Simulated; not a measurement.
Results of a calculation; reference values are marked as such.
The iodine ion I2+, 51 electrons, occupied as [Kr] 4d10 5s2 5p3 (the NIST ground configuration). Code: a radial shooting solver on a logarithmic mesh with Libxc functionals. Model: Dirac Kohn-Sham, PBE, spin-unpolarised, spherical densities, point nucleus; open shells fill j = l - 1/2 first.

Unscreened Slater integrals over Kohn-Sham orbitals (eV). Large and small components are both included.

integral,value
"F0(5p3/2,5p3/2)",10.951
"F2(5p3/2,5p3/2)",5.9305
"F0(5p3/2,5p1/2)",11.147
"G2(5p3/2,5p1/2)",6.0096
"F0(5p3/2,5s1/2)",11.828
"G1(5p3/2,5s1/2)",7.7842
"F0(5p3/2,4d5/2)",13.690
"F2(5p3/2,4d5/2)",3.7919
"G1(5p3/2,4d5/2)",1.1715
"G3(5p3/2,4d5/2)",1.0931
"F0(5p1/2,5p1/2)",11.358
"F0(5p1/2,5s1/2)",12.093
"G1(5p1/2,5s1/2)",8.1890
"F0(5p1/2,4d5/2)",14.144
"G3(5p1/2,4d5/2)",1.2292
"F0(5s1/2,5s1/2)",13.037
"F0(5s1/2,4d5/2)",15.907
"G2(5s1/2,4d5/2)",1.9931
"F0(4d5/2,4d5/2)",26.604
"F2(4d5/2,4d5/2)",13.467
"F4(4d5/2,4d5/2)",8.9355

Run time: the run behind this took 0.15 s on one thread (processor not recorded).
